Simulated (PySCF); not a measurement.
Species: `CC(=O)O[SiH2]CN[SiH3]`. The columns A, B, C and D hold Mulliken, IAO, Hirshfeld and ESP-fitted charges (e) of one PBE0/pcSseg-1 density (PySCF), in a shuffled order. Coordinates in Å (GFN2-xTB); the density's dipole moment is (0.40, -0.67, 1.71) D.

```json
{"atom": "C1", "x": "3.839", "y": "0.578", "z": "0.269", "A": "-0.120", "B": "-0.236", "C": "-0.474", "D": "-0.712"}
{"atom": "C2", "x": "2.624", "y": "0.389", "z": "-0.594", "A": "+0.224", "B": "+0.397", "C": "+0.539", "D": "+0.983"}
{"atom": "O3", "x": "2.593", "y": "0.520", "z": "-1.787", "A": "-0.254", "B": "-0.402", "C": "-0.454", "D": "-0.593"}
{"atom": "O4", "x": "1.548", "y": "0.045", "z": "0.107", "A": "-0.191", "B": "-0.581", "C": "-0.596", "D": "-0.623"}
{"atom": "Si5", "x": "0.085", "y": "-0.206", "z": "-0.643", "A": "+0.389", "B": "+0.783", "C": "+0.970", "D": "+0.704"}
{"atom": "C6", "x": "-1.020", "y": "-0.676", "z": "0.834", "A": "-0.115", "B": "-0.305", "C": "-0.434", "D": "-0.139"}
{"atom": "N7", "x": "-2.389", "y": "-0.961", "z": "0.456", "A": "-0.243", "B": "-0.673", "C": "-0.671", "D": "-0.702"}
{"atom": "Si8", "x": "-3.604", "y": "0.247", "z": "0.353", "A": "+0.342", "B": "+0.607", "C": "+0.745", "D": "+0.470"}
{"atom": "H9", "x": "4.108", "y": "-0.378", "z": "0.714", "A": "+0.060", "B": "+0.145", "C": "+0.173", "D": "+0.201"}
{"atom": "H10", "x": "3.608", "y": "1.271", "z": "1.074", "A": "+0.057", "B": "+0.142", "C": "+0.171", "D": "+0.200"}
{"atom": "H11", "x": "4.665", "y": "0.952", "z": "-0.327", "A": "+0.056", "B": "+0.141", "C": "+0.170", "D": "+0.184"}
{"atom": "H12", "x": "0.210", "y": "-1.318", "z": "-1.584", "A": "-0.078", "B": "-0.091", "C": "-0.137", "D": "-0.132"}
{"atom": "H13", "x": "-0.336", "y": "1.021", "z": "-1.307", "A": "-0.074", "B": "-0.078", "C": "-0.130", "D": "-0.116"}
{"atom": "H14", "x": "-0.612", "y": "-1.555", "z": "1.349", "A": "+0.042", "B": "+0.147", "C": "+0.150", "D": "+0.100"}
{"atom": "H15", "x": "-1.047", "y": "0.130", "z": "1.570", "A": "+0.045", "B": "+0.139", "C": "+0.151", "D": "+0.126"}
{"atom": "H16", "x": "-2.433", "y": "-1.719", "z": "-0.208", "A": "+0.112", "B": "+0.197", "C": "+0.253", "D": "+0.348"}
{"atom": "H17", "x": "-3.396", "y": "1.284", "z": "-0.671", "A": "-0.092", "B": "-0.114", "C": "-0.164", "D": "-0.123"}
{"atom": "H18", "x": "-4.822", "y": "-0.504", "z": "0.060", "A": "-0.078", "B": "-0.108", "C": "-0.125", "D": "-0.095"}
{"atom": "H19", "x": "-3.630", "y": "0.891", "z": "1.667", "A": "-0.081", "B": "-0.108", "C": "-0.137", "D": "-0.081"}
```

Task: Which column most likely holds the ESP-fitted charges?

Result: D. Σ q r misses the density's dipole by 0.05 D (D), 0.58 D (A), 1.59 D (C), 2.13 D (B). Charges fitted to the outside potential are the only set here that is tied to the molecule's multipoles.

Task: And the Hirshfeld charges?

Result: A. The mean sizes are 0.140 e (A), 0.284 e (B), 0.349 e (D), 0.350 e (C), and Hirshfeld charges are commonly the smallest of these schemes.

As computed, A = Hirshfeld, B = Mulliken, C = IAO, D = ESP-fitted. Hydrogens on carbon: Hirshfeld +0.04 to +0.06, Mulliken +0.14 to +0.15, IAO +0.15 to +0.17, ESP-fitted +0.10 to +0.20 e.

The IAO scheme projects the occupied orbitals on a minimal set of polarised atomic orbitals and counts the electrons in each atom's part of it. The Mulliken scheme counts on each atom the diagonal of the density matrix times the overlap matrix over that atom's basis functions.

Isolated species at its GFN2-xTB geometry (one conformer only).

These values come from a run that also computed NMR shieldings. Time: 63 s; peak memory 1.0 GiB. Hardware: Arm Neoverse N1, one thread, shared host with 64 logical CPUs at a one-minute load of 54.

Conformer computed: `[CH3:1][C:2](=[O:3])[O:4][SiH2:5][CH2:6][NH:7][SiH3:8]`: C1–C2–O4–Si5 180°, C2–O4–Si5–C6 179°, O4–Si5–C6–N7 180°, Si5–C6–N7–Si8 -88°.
